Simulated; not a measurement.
Values are calculated unless marked as measured or tabulated.
Q: The mean radii <r> (bohr) of the occupied orbitals of an atom or ion are listed with their occupations. Code: a radial shooting solver on a logarithmic mesh with Libxc functionals. Model: Dirac Kohn-Sham, LDA (Slater exchange, Perdew-Wang correlation), spin-unpolarised, spherical densities, finite nucleus; Fermi nuclear charge, rms radius of each element as measured or else 0.836 A^(1/3) + 0.57 fm.

orbital  occ.      <r>
1s1/2       2  0.01125
2s1/2       2  0.04628
2p1/2       2  0.03663
2p3/2       4  0.04864
3s1/2       2   0.1215
3p1/2       2   0.1130
3p3/2       4   0.1345
3d3/2       4   0.1151
3d5/2       6   0.1211
4s1/2       2   0.2614
4p1/2       2   0.2576
4p3/2       4   0.2979
4d3/2       4   0.2905
4d5/2       6   0.3018
4f5/2       6   0.2827
4f7/2       8   0.2880
5s1/2       2   0.5257
5p1/2       2   0.5385
5p3/2       4   0.6222
5d3/2       4   0.6729
5d5/2       6   0.7008
6s1/2       2    1.143
6p1/2       2    1.255
6p3/2       4    1.514
5f5/2       6   0.9251
5f7/2       8   0.9538
6d3/2       1    2.092

Name the element and its charge. Open shells, if any, fill j = l - 1/2 first.

A: Z = 104, rutherfordium, charge +3: Rf3+ in [Rn] 5f14 6d1. The 1s radius gives Z: for a bare nucleus <r> = (2 gamma + 1)/(2Z) with gamma = sqrt(1 - (Z/c)^2), 0.01107 bohr for Z = 104, and screening makes it slightly larger (0.01125 here). The occupations add up to 101, and the charge is Z minus that.

Run time: the calculation behind this took 0.23 s (wall time) on one thread (processor not recorded).
